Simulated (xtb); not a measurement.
Species: HF₂In, SMILES `[F][InH][F]` (charge 0, multiplicity 1).

**Question.** Give a relaxed geometry from GFN2-xTB run with xtb.

**Answer.** This is not unique; one that fits is the end point of this relaxation (other conformers can exist; outside a Z-matrix the atoms follow the SMILES, hydrogens last).
Cartesian coordinates (Å) in one orientation:
```xyz
4

F      1.638    -0.911    -0.011
In    -0.004     0.127     0.000
F     -1.580    -1.008     0.015
H     -0.054     1.792    -0.004
```
